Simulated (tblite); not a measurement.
Species: C4H7N4PSi.
Atom-mapped SMILES: `[N:1]#[C:2][Si@:3]([NH2:4])([PH2:5])[n:6]1[cH:7][cH:8][n:9][cH:10]1` (hydrogens: H11, H12 on N4; H13, H14 on P5; H15 on C7; H16 on C8; H17 on C10)

Structure optimised with GFN2-xTB, isolated species.

Give the optimised bond lengths and angles.

```csv
bond,length (Å),order
N1≡C2,1.145,triple
C2–Si3,1.882,single
Si3–N4,1.715,single
Si3–P5,2.236,single
Si3–N6,1.749,single
N6–C7,1.374,aromatic
C7–C8,1.358,aromatic
C8–N9,1.365,aromatic
N9–C10,1.294,aromatic
N6–C10,1.365,aromatic
"N4–H11, N4–H12",1.007,single
"P5–H13, P5–H14",1.386,single
C7–H15,1.072,single
C8–H16,1.071,single
C10–H17,1.071,single
```

Bonds in one row agree within 0.01 Å and their mean is given. Orders are formal, as drawn. A selection of angles:
```csv
angle,degrees
N1–C2–Si3,176.2
C2–Si3–N4,113.5
C2–Si3–P5,115.6
C2–Si3–N6,102.5
N4–Si3–P5,107.3
N4–Si3–N6,107.9
P5–Si3–N6,109.6
Si3–N6–C7,126.4
Si3–N6–C10,128.6
C7–N6–C10,104.9
N6–C7–C8,106.8
C7–C8–N9,109.7
C8–N9–C10,105.7
N6–C10–N9,112.9
H11–N4–Si3,121.4
H12–N4–Si3,121.1
```

Torsions: C2–Si3–N6–C7 147° (anticlinal).

N4 (silicon-bound nitrogen) has angles 121.4°, 121.1° and 111.3°, sum 353.8°, 0.17 Å off the plane of its three neighbours. The C–N distances run from 1.145 Å (N1≡C2, drawn triple) to 1.374 Å (N6–C7, aromatic), a spread of 0.229 Å. Of the pairs four or more bonds apart, C2···H17 is among the closest relative to their van der Waals radii: 2.90 Å, 100 % of the sum of Bondi's values. The 5-membered ring N6–C7–C8–N9–C10 has internal angles of 104.9° to 112.9° (sum 540°, against 540° for a flat polygon); it is planar, 0.00 Å rms from its mean plane, widest ring torsion 0°. N6 (pyrrole-type nitrogen) is planar (angles 128.6°, 126.4° and 104.9°, sum 359.9°, 0.02 Å off the plane of its three neighbours). P5 (three-coordinate phosphorus) is pyramidal (angles 95.3°, 95.0° and 92.7°, sum 282.9°, 0.83 Å off the plane of its three neighbours). The 2 N–Si bonds span 1.715 Å (Si3–N4, drawn single) to 1.749 Å (Si3–N6, drawn single), a spread of 0.034 Å.

Point group: C1 (no symmetry element, even within 0.4 Å). Its GFN2-xTB frequencies are all real (lowest 22 cm⁻¹). One conformer, not necessarily the lowest (C2–Si3–N4–H 65° and -85°, C2–Si3–P5–H 43° and -50°, C2–Si3–N6–C7 147°). 3 starts were optimised and ended at 0.00, 1.20 and 1.90 kcal/mol (GFN2-xTB); the lowest of these is shown.

All values are computed, not measured.
